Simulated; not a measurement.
Question: Method: scalar-relativistic Kohn-Sham, LDA (Slater exchange, Perdew-Wang correlation), spin-polarised, spherical densities, point nucleus; open shells are filled with parallel spins first (spin-orbit coupling, left out, can overturn this in heavy ions); computed with a radial shooting solver on a logarithmic mesh with Libxc functionals. Each species is in its NIST ground configuration. Rank Ta2+, Pb2+, Pt2+, Hf2+, Rn2+, Bi2+, Tl2+, W2+, Hg2+, Re2+, Ir2+, Au2+, Po2+, Os2+, At2+ by mean radius of the outermost orbital (bohr), largest first.

Answer: Bi2+ 2.60, Po2+ 2.46, At2+ 2.34, Tl2+ 2.26, Rn2+ 2.25, Pb2+ 2.17, Hf2+ 2.10, Ta2+ 1.97, W2+ 1.87, Re2+ 1.77, Os2+ 1.71, Ir2+ 1.63, Pt2+ 1.56, Au2+ 1.50, Hg2+ 1.44.

Cost: 30 timed runs behind this needed 0.32 to 0.37 s of wall time each (median 0.33 s), on one thread (processor not recorded).
